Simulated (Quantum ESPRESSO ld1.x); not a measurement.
All-electron atom: Md71+ in [Ar] 3d10 4s2. Calculated with ld1.x of Quantum ESPRESSO 7.5: Dirac Kohn-Sham, relativistic LDA (MacDonald-Vosko exchange, VWN5 correlation), spin-unpolarised, spherical densities, point nucleus.

Radial electron density D(r) = 4 pi r^2 rho(r):

```
   r/bohr * D(r) (the largest magnitude, 193, reaches the edge; | marks zero)
0.0007065 |      *
0.0007966 |        *
0.0008982 |         *
 0.001013 |          *
 0.001133 |            *
 0.001277 |              *
  0.00144 |                *
 0.001624 |                  *
 0.001816 |                    *
 0.002048 |                       *
 0.002309 |                          *
 0.002603 |                            *
 0.002911 |                               *
 0.003283 |                                  *
 0.003701 |                                     *
 0.004173 |                                        *
 0.004668 |                                          *
 0.005263 |                                            *
 0.005934 |                                             *
  0.00669 |                                              *
 0.007543 |                                              *
 0.008437 |                                             *
 0.009513 |                                            *
  0.01073 |                                           *
  0.01209 |                                         *
  0.01353 |                                        *
  0.01525 |                                       *
   0.0172 |                                       *
  0.01939 |                                        *
  0.02169 |                                          *
  0.02445 |                                              *
  0.02757 |                                                 *
  0.03108 |                                                    *
  0.03477 |                                                      *
   0.0392 |                                                      *
   0.0442 |                                                    *
  0.04983 |                                                *
  0.05574 |                                            *
  0.06284 |                                         *
  0.07085 |                                         *
  0.07989 |                                          *
  0.09007 |                                              *
   0.1007 |                                                *
   0.1136 |                                               *
   0.1281 |                                          *
   0.1444 |                                  *
   0.1615 |                          *
   0.1821 |                 *
   0.2053 |           *
   0.2315 |       *
    0.259 |    *
    0.292 |  *
   0.3292 | *
   0.3712 |*
   0.4151 *
   0.4681 *
   0.5278 *
    0.595 *
   0.6656 *
```

D(r) has 3 maxima, at r = 0.00719, 0.0365, 0.105 bohr, and minima at 0.0161, 0.0686 bohr, inside which lie 2.15, 10.94 electrons.

The calculation behind this took 0.7 s on one thread of Intel Xeon at 2.6 GHz. The host was shared, so the time is rough.
